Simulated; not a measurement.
`BCBF` + H₂S → `BCBS` + H–F at 700 K and 1 bar (ligand exchange at a B–F bond).

Computed with an electronic-structure code on PBE0-D4/def2-TZVP structures; ΔE is electronic, products minus reactants. CCSD(T)/CBS is the MP2 limit (def2-TZVPP, def2-QZVPP) plus CCSD(T) − MP2 in def2-TZVPP, frozen cores. This one scheme is used for every species. One conformer a species, not always the lowest.

```json
{"species": "`BCBF`", "CCSD(T)/CBS energy (Eh)": "-190.47993", "H − E (kJ/mol)": "227.2", "S (J/(mol·K))": "398.6"}
{"species": "H₂S", "CCSD(T)/CBS energy (Eh)": "-398.97279", "H − E (kJ/mol)": "64.8", "S (J/(mol·K))": "236.9"}
{"species": "`BCBS`", "CCSD(T)/CBS energy (Eh)": "-489.03837", "H − E (kJ/mol)": "255.0", "S (J/(mol·K))": "430.2"}
{"species": "H–F", "CCSD(T)/CBS energy (Eh)": "-100.39570", "H − E (kJ/mol)": "45.2", "S (J/(mol·K))": "198.5"}
```

H − E and S are ideal-gas, rigid-rotor, harmonic terms from PBE0-D4/def2-TZVP, for one conformer and one mirror image of each species. 1 Eh = 2625.50 kJ/mol, R = 8.31446 J/(mol·K).

Problem. By hand: ΔE, ΔH, ΔS and ΔG.

Solution. ΔE = (-489.03837) + (-100.39570) − (-190.47993) − (-398.97279) = 0.01865 Eh = 49.0 kJ/mol. Δ(H − E) = 255.0 + 45.2 − 227.2 − 64.8 = 8.2, so ΔH = 57.2 kJ/mol. ΔS = 430.2 + 198.5 − 398.6 − 236.9 = -6.8 J/(mol·K). ΔG = 57.2 − 700 × (-6.8)/1000 = 62.0 kJ/mol.

Problem. By hand: the equilibrium constant, and the temperature at which ΔG would vanish if ΔH and ΔS stayed fixed.

Solution. log₁₀ K = −ΔG/(RT ln 10) = -4.6. ΔH and −TΔS have one sign here, so there is no such temperature.

The number of gas molecules stays the same, so ΔS is small and ΔH decides. A doubt of 5 kJ/mol in ΔE shifts log₁₀ K by 0.4 here. Other conformers and mirror images would add mixing entropy, several J/(mol·K) or more a flexible species. Modes under 60 cm⁻¹, often nearly free rotors, make the harmonic entropy too high. These are equilibria of isolated gas molecules and say nothing of rates. Largest T1 diagnostic: 0.014 (customary marks: 0.02 for closed shells, 0.045 for open ones).

ΔS is within the doubt of such terms, so its sign, and with it that verdict, could turn.

Wall-clock times of runs on species here (2 to 10 atoms): PBE0-D4/def2-TZVPP single point (4 runs), 0.15 to 9.6 s each; CCSD(T)/def2-QZVPP single point (2 runs), 0.75 to 8 s each; PBE0-D4/def2-TZVP relaxation (4 runs), 0.6 s to 5.3 min each; CCSD(T)/def2-TZVPP single point (4 runs), 0.25 s to 2.2 min each; MP2/def2-QZVPP single point (2 runs), 15 to 55 s each; PBE0-D4/def2-TZVP vibrational analysis (4 runs), 1.2 s to 5.5 min each. They ran on 2 threads of Arm Neoverse V2 or Intel Xeon at 2.5 GHz (where recorded). Some hosts were shared, and the program was a development build.
